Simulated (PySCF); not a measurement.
PySCF job for B(F)(Me)(SeH) (CH₄BFSe), SMILES CB(F)[SeH], PBE/def2-TZVP. The structure is a stationary point at PBE-D3(BJ)/def2-SVP. The structure was generated by enumeration, and PubChem lists no compound with its InChIKey, so it may never have been made. One conformer was computed; it need not be the lowest.

```python
import numpy as np
from pyscf import gto, scf, dft, lo
from pyscf.data import radii
from pyscf.prop.polarizability import rks as pol

mol = gto.M(
    atom='''
    B    -0.12443546   -0.93392791    0.00000000
    F    -1.38807220   -1.39127887   -0.00000000
    C     1.06280960   -1.95889101    0.00000000
    H     0.97305019   -2.62307605   -0.88703287
    H     2.07162464   -1.50744309   -0.00000000
    H     0.97305019   -2.62307605    0.88703287
    Se    0.03535363    1.02028531   -0.00000000
    H     1.51822114    1.00839015    0.00000000
    ''',
    basis='def2-TZVP',
    charge=0,
    spin=0,
    symmetry=True,
    max_memory=1600,
    verbose=4,
)
mf = dft.RKS(mol, xc='pbe').density_fit(auxbasis='def2-universal-jkfit')
mf.grids.level = 3
mf.conv_tol = 1e-10
mf.max_cycle = 100
mf.kernel()
mf.analyze()

# [left out here: the lines that compute and print the populations, bond orders and multipoles]
```

Output:

```
PySCF version 2.14.0

[INPUT] verbose = 4
[INPUT] num. atoms = 8
[INPUT] num. electrons = 58
[INPUT] charge = 0
[INPUT] spin (= nelec alpha-beta = 2S) = 0
[INPUT] symmetry True subgroup None
[INPUT] Mole.unit = angstrom
[INPUT] Symbol           X                Y                Z      unit          X                Y                Z       unit  Magmom
[INPUT]  1 B     -0.124435460000  -0.933927910000   0.000000000000 AA   -0.235148939584  -1.764867969987   0.000000000000 Bohr   0.0
[INPUT]  2 F     -1.388072200000  -1.391278870000   0.000000000000 AA   -2.623076299122  -2.629136027194   0.000000000000 Bohr   0.0
[INPUT]  3 C      1.062809600000  -1.958891010000   0.000000000000 AA    2.008419066559  -3.701767516773   0.000000000000 Bohr   0.0
[INPUT]  4 H      0.973050190000  -2.623076050000  -0.887032870000 AA    1.838798364556  -4.956895338406  -1.676249187787 Bohr   0.0
[INPUT]  5 H      2.071624640000  -1.507443090000   0.000000000000 AA    3.914803202501  -2.848654588468   0.000000000000 Bohr   0.0
[INPUT]  6 H      0.973050190000  -2.623076050000   0.887032870000 AA    1.838798364556  -4.956895338406   1.676249187787 Bohr   0.0
[INPUT]  7 Se     0.035353630000   1.020285310000   0.000000000000 AA    0.066808678209   1.928059804817   0.000000000000 Bohr   0.0
[INPUT]  8 H      1.518221140000   1.008390150000   0.000000000000 AA    2.869022151125   1.905581210209   0.000000000000 Bohr   0.0

nuclear repulsion = 225.804054933546
point group symmetry = Cs
symmetry origin: [2.60651881e-09 1.95488903e-09 0.00000000e+00]
symmetry axis x: [ 1.00000000e+00  7.39572302e-10 -5.04620598e-19]
symmetry axis y: [ 7.39572302e-10 -1.00000000e+00 -1.18549747e-18]
symmetry axis z: [-1.04506469e-18 -1.18549757e-18  1.00000000e+00]
num. orbitals of irrep A' = 111
num. orbitals of irrep A" = 54
number of shells = 65
number of NR pGTOs = 273
number of NR cGTOs = 165
basis = def2-TZVP
ecp = {}


[settings echo left out]
init E= -2565.6151278904
[...]
MO #97 (A' #66), energy= 1.68617102738726 occ= 0
MO #98 (A' #67), energy= 1.76064688574691 occ= 0
MO #99 (A' #68), energy= 1.80632604094574 occ= 0
MO #100 (A" #32), energy= 1.82589790372493 occ= 0
MO #101 (A" #33), energy= 1.83019804619081 occ= 0
MO #102 (A' #69), energy= 1.84130562119163 occ= 0
MO #103 (A" #34), energy= 1.84194684989204 occ= 0
MO #104 (A' #70), energy= 1.88557217596464 occ= 0
MO #105 (A' #71), energy= 1.99126123087738 occ= 0
MO #106 (A' #72), energy= 2.02973469058008 occ= 0
MO #107 (A" #35), energy= 2.03322164538385 occ= 0
MO #108 (A' #73), energy= 2.0730805756313 occ= 0
MO #109 (A" #36), energy= 2.12721259298895 occ= 0
MO #110 (A' #74), energy= 2.1481448064442 occ= 0
MO #111 (A' #75), energy= 2.22570410361793 occ= 0
MO #112 (A' #76), energy= 2.25382704459545 occ= 0
MO #113 (A" #37), energy= 2.25584340950017 occ= 0
MO #114 (A" #38), energy= 2.32433330336463 occ= 0
MO #115 (A' #77), energy= 2.34918749808014 occ= 0
MO #116 (A' #78), energy= 2.35617655309848 occ= 0
MO #117 (A' #79), energy= 2.36219624789238 occ= 0
MO #118 (A" #39), energy= 2.49608998051056 occ= 0
MO #119 (A' #80), energy= 2.51619903732987 occ= 0
MO #120 (A' #81), energy= 2.56297729929301 occ= 0
MO #121 (A' #82), energy= 2.58274245322866 occ= 0
MO #122 (A' #83), energy= 2.60535184838511 occ= 0
MO #123 (A" #40), energy= 2.62730317076023 occ= 0
MO #124 (A' #84), energy= 2.7070606337455 occ= 0
MO #125 (A' #85), energy= 2.80759761975348 occ= 0
MO #126 (A" #41), energy= 2.82146388804652 occ= 0
MO #127 (A' #86), energy= 2.87036303683355 occ= 0
MO #128 (A' #87), energy= 2.9643677290202 occ= 0
MO #129 (A" #42), energy= 3.08287214508679 occ= 0
MO #130 (A' #88), energy= 3.13330593514632 occ= 0
MO #131 (A" #43), energy= 3.20971032548356 occ= 0
MO #132 (A" #44), energy= 3.33917928529667 occ= 0
MO #133 (A" #45), energy= 3.3962685438156 occ= 0
MO #134 (A" #46), energy= 3.42469951780419 occ= 0
MO #135 (A' #89), energy= 3.44254697859096 occ= 0
MO #136 (A' #90), energy= 3.50036890702145 occ= 0
MO #137 (A' #91), energy= 3.50857810139675 occ= 0
MO #138 (A" #47), energy= 3.52247206364776 occ= 0
MO #139 (A' #92), energy= 3.54607135609325 occ= 0
MO #140 (A" #48), energy= 3.55684954428152 occ= 0
MO #141 (A' #93), energy= 3.5807044661843 occ= 0
MO #142 (A' #94), energy= 3.5968821533725 occ= 0
MO #143 (A' #95), energy= 3.76878636562171 occ= 0
MO #144 (A' #96), energy= 3.85603988269374 occ= 0
MO #145 (A' #97), energy= 3.90112213576051 occ= 0
MO #146 (A' #98), energy= 4.0993792376517 occ= 0
MO #147 (A" #49), energy= 4.15911088159181 occ= 0
MO #148 (A' #99), energy= 4.23412527858834 occ= 0
MO #149 (A' #100), energy= 4.34558427505539 occ= 0
MO #150 (A' #101), energy= 6.62909417415574 occ= 0
MO #151 (A" #50), energy= 6.72799505249092 occ= 0
MO #152 (A' #102), energy= 6.74259220520304 occ= 0
MO #153 (A" #51), energy= 6.83230306886838 occ= 0
MO #154 (A' #103), energy= 6.86672173454046 occ= 0
MO #155 (A" #52), energy= 6.93985401190298 occ= 0
MO #156 (A' #104), energy= 7.02829041799737 occ= 0
MO #157 (A' #105), energy= 7.12919160990571 occ= 0
MO #158 (A" #53), energy= 8.19897115482765 occ= 0
MO #159 (A' #106), energy= 8.27414865938138 occ= 0
MO #160 (A" #54), energy= 8.57880157140292 occ= 0
MO #161 (A' #107), energy= 8.69318185835322 occ= 0
MO #162 (A' #108), energy= 8.72601490931679 occ= 0
MO #163 (A' #109), energy= 14.6116279058804 occ= 0
MO #164 (A' #110), energy= 21.9786661446955 occ= 0
MO #165 (A' #111), energy= 56.6305426446838 occ= 0
 ** Mulliken pop on meta-lowdin orthogonal AOs  **
 ** Mulliken pop  **
pop of  0 B 1s            1.99958
pop of  0 B 2s            0.80033
pop of  0 B 3s            0.00723
pop of  0 B 4s            0.00024
pop of  0 B 5s            0.00038
pop of  0 B 2px           0.63018
pop of  0 B 2py           0.78422
pop of  0 B 2pz           0.45447
pop of  0 B 3px           0.01524
pop of  0 B 3py           0.01152
pop of  0 B 3pz           0.00250
pop of  0 B 4px           0.00161
pop of  0 B 4py           0.00076
pop of  0 B 4pz           0.00017
pop of  0 B 3dxy          0.00244
pop of  0 B 3dyz          0.00276
pop of  0 B 3dz^2         0.00140
pop of  0 B 3dxz          0.00253
pop of  0 B 3dx2-y2       0.00348
pop of  0 B 4dxy          0.00075
pop of  0 B 4dyz          0.00012
pop of  0 B 4dz^2         0.00019
pop of  0 B 4dxz          0.00037
pop of  0 B 4dx2-y2       0.00083
pop of  0 B 4f-3          0.00093
pop of  0 B 4f-2          0.00001
pop of  0 B 4f-1          0.00073
pop of  0 B 4f+0          0.00056
pop of  0 B 4f+1          0.00054
pop of  0 B 4f+2          0.00011
pop of  0 B 4f+3          0.00028
pop of  1 F 1s            1.99995
pop of  1 F 2s            1.77862
pop of  1 F 3s            0.00279
pop of  1 F 4s            0.00069
pop of  1 F 5s            0.00001
pop of  1 F 2px           1.74690
pop of  1 F 2py           1.89627
pop of  1 F 2pz           1.82844
pop of  1 F 3px           0.00084
pop of  1 F 3py           0.00421
pop of  1 F 3pz           0.00088
pop of  1 F 4px           0.00020
pop of  1 F 4py           0.00009
pop of  1 F 4pz           0.00010
pop of  1 F 3dxy          0.00207
pop of  1 F 3dyz          0.00019
pop of  1 F 3dz^2         0.00112
pop of  1 F 3dxz          0.00125
pop of  1 F 3dx2-y2       0.00250
pop of  1 F 4dxy          0.00028
pop of  1 F 4dyz          0.00002
pop of  1 F 4dz^2         0.00019
pop of  1 F 4dxz          0.00012
pop of  1 F 4dx2-y2       0.00037
pop of  1 F 4f-3          0.00014
pop of  1 F 4f-2          0.00002
pop of  1 F 4f-1          0.00001
pop of  1 F 4f+0          0.00002
pop of  1 F 4f+1          0.00007
pop of  1 F 4f+2          0.00002
pop of  1 F 4f+3          0.00008
pop of  2 C 1s            1.99985
pop of  2 C 2s            1.04188
pop of  2 C 3s            0.00214
pop of  2 C 4s            0.00138
pop of  2 C 5s            0.00006
pop of  2 C 2px           1.15026
pop of  2 C 2py           1.15120
pop of  2 C 2pz           1.11677
pop of  2 C 3px           0.00217
pop of  2 C 3py           0.00218
pop of  2 C 3pz           0.00154
pop of  2 C 4px           0.00048
pop of  2 C 4py           0.00052
pop of  2 C 4pz           0.00008
pop of  2 C 3dxy          0.00084
pop of  2 C 3dyz          0.00083
pop of  2 C 3dz^2         0.00066
pop of  2 C 3dxz          0.00023
pop of  2 C 3dx2-y2       0.00046
pop of  2 C 4dxy          0.00008
pop of  2 C 4dyz          0.00028
pop of  2 C 4dz^2         0.00013
pop of  2 C 4dxz          0.00006
pop of  2 C 4dx2-y2       0.00042
pop of  2 C 4f-3          0.00069
pop of  2 C 4f-2          0.00002
pop of  2 C 4f-1          0.00119
pop of  2 C 4f+0          0.00001
pop of  2 C 4f+1          0.00006
pop of  2 C 4f+2          0.00004
pop of  2 C 4f+3          0.00018
pop of  3 H 1s            0.84767
pop of  3 H 2s            0.00404
pop of  3 H 3s            0.00233
pop of  3 H 2px           0.00005
pop of  3 H 2py           0.00028
pop of  3 H 2pz           0.00034
pop of  4 H 1s            0.86443
pop of  4 H 2s            0.00336
pop of  4 H 3s            0.00220
pop of  4 H 2px           0.00051
pop of  4 H 2py           0.00013
pop of  4 H 2pz           0.00003
pop of  5 H 1s            0.84767
pop of  5 H 2s            0.00404
pop of  5 H 3s            0.00233
pop of  5 H 2px           0.00005
pop of  5 H 2py           0.00028
pop of  5 H 2pz           0.00034
pop of  6 Se 1s           1.99997
pop of  6 Se 2s           1.99959
pop of  6 Se 3s           1.99861
pop of  6 Se 4s           1.72784
pop of  6 Se 5s           0.00364
pop of  6 Se 6s           0.00162
pop of  6 Se 2px          1.99998
pop of  6 Se 2py          1.99998
pop of  6 Se 2pz          1.99998
pop of  6 Se 3px          1.99973
pop of  6 Se 3py          1.99976
pop of  6 Se 3pz          1.99979
pop of  6 Se 4px          1.14389
pop of  6 Se 4py          1.34482
pop of  6 Se 4pz          1.76776
pop of  6 Se 5px          0.01077
pop of  6 Se 5py          0.00498
pop of  6 Se 5pz          0.00054
pop of  6 Se 6px          0.00051
pop of  6 Se 6py          0.00067
pop of  6 Se 6pz          0.00021
pop of  6 Se 3dxy         1.99974
pop of  6 Se 3dyz         1.99979
pop of  6 Se 3dz^2        1.99977
pop of  6 Se 3dxz         1.99979
pop of  6 Se 3dx2-y2      1.99966
pop of  6 Se 4dxy         0.00183
pop of  6 Se 4dyz         0.00230
pop of  6 Se 4dz^2        0.00450
pop of  6 Se 4dxz         0.00172
pop of  6 Se 4dx2-y2      0.00687
pop of  6 Se 5dxy         0.00078
pop of  6 Se 5dyz         0.00013
pop of  6 Se 5dz^2        0.00016
pop of  6 Se 5dxz         0.00024
pop of  6 Se 5dx2-y2      0.00045
pop of  6 Se 6dxy         0.00003
pop of  6 Se 6dyz         0.00002
pop of  6 Se 6dz^2        0.00003
pop of  6 Se 6dxz         0.00001
pop of  6 Se 6dx2-y2      0.00003
pop of  6 Se 4f-3         0.00024
pop of  6 Se 4f-2         0.00003
pop of  6 Se 4f-1         0.00039
pop of  6 Se 4f+0         0.00039
pop of  6 Se 4f+1         0.00040
pop of  6 Se 4f+2         0.00001
pop of  6 Se 4f+3         0.00039
pop of  7 H 1s            0.91282
pop of  7 H 2s            0.00603
pop of  7 H 3s            0.00080
pop of  7 H 2px           0.00325
pop of  7 H 2py           0.00030
pop of  7 H 2pz           0.00082
 [note: PySCF takes these on meta-Lowdin orbitals]
 ** Mulliken atomic charges  **
charge of    0B =      0.27353
charge of    1F =     -0.26848
charge of    2C =     -0.47667
charge of    3H =      0.14529
charge of    4H =      0.12934
charge of    5H =      0.14529
charge of    6Se =     -0.02429
charge of    7H =      0.07597
Dipole moment(X, Y, Z, Debye):  1.65837, -0.46033,  0.00000
Mulliken charges [ 0.2197 -0.1995 -0.4164  0.1443  0.1225  0.1443 -0.1265  0.1116] spin [0. 0. 0. 0. 0. 0. 0. 0.]
lowdin charges [-1.0119  0.3324 -0.2836  0.1616  0.144   0.1616  0.422   0.0741] spin [0. 0. 0. 0. 0. 0. 0. 0.]
meta_lowdin charges [ 0.2735 -0.2685 -0.4767  0.1453  0.1293  0.1453 -0.0243  0.076 ] spin [0. 0. 0. 0. 0. 0. 0. 0.]
IAO charges [ 0.3252 -0.2917 -0.602   0.1746  0.158   0.1746 -0.003   0.0644] spin [0. 0. 0. 0. 0. 0. 0. 0.]
bond order B1-F2: Mayer 1.222, Wiberg (Lowdin) 2.062
bond order B1-C3: Mayer 1.052, Wiberg (Lowdin) 1.378
bond order B1-H4: Mayer 0.028, Wiberg (Lowdin) 0.135
bond order C3-H4: Mayer 0.931, Wiberg (Lowdin) 0.842
bond order B1-H5: Mayer 0.020, Wiberg (Lowdin) 0.117
bond order C3-H5: Mayer 0.947, Wiberg (Lowdin) 0.869
bond order B1-H6: Mayer 0.028, Wiberg (Lowdin) 0.135
bond order C3-H6: Mayer 0.931, Wiberg (Lowdin) 0.842
bond order B1-Se7: Mayer 1.336, Wiberg (Lowdin) 1.887
bond order F2-Se7: Mayer 0.026, Wiberg (Lowdin) 0.117
bond order C3-Se7: Mayer -0.003, Wiberg (Lowdin) 0.132
bond order B1-H8: Mayer 0.012, Wiberg (Lowdin) 0.105
bond order Se7-H8: Mayer 0.953, Wiberg (Lowdin) 0.969
dipole / D [ 1.6584 -0.4603 -0.    ] traceless quadrupole (Buckingham) / D A [[ 0.4863 -1.4906 -0.    ]
 [-1.4906  0.6194  0.    ]
 [-0.      0.     -1.1057]]
ESP charges [ 0.4097 -0.1607 -0.9164  0.2536  0.2299  0.2536 -0.2076  0.138 ]
Isotropic polarizability 55.1028727774
Polarizability anisotropy 23.7925943213
```

The run converged.
